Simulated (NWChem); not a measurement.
```csv
,SMILES,formula,geometry optimised at
A,[F][Al]([Cl])[Cl],AlCl2F,PBE0/def2-SVP
B,NB(N)F,BN2H4F,PBE0/def2-SVP
C,FC/N=C\[SiH3],C2H6FNSi,PBE0/def2-SVP
D,OB(O)[SeH],BH3SeO2,PBE0/def2-SVP
```

**Question.** Rank by dipole moment, lowest first, as NWChem gives it at PBE/6-31G*. Flexible species stand in one conformer each, which need not be the lowest.

**Answer.** A (0.13 D), C (0.75 D), D (1.59 D), B (2.18 D)
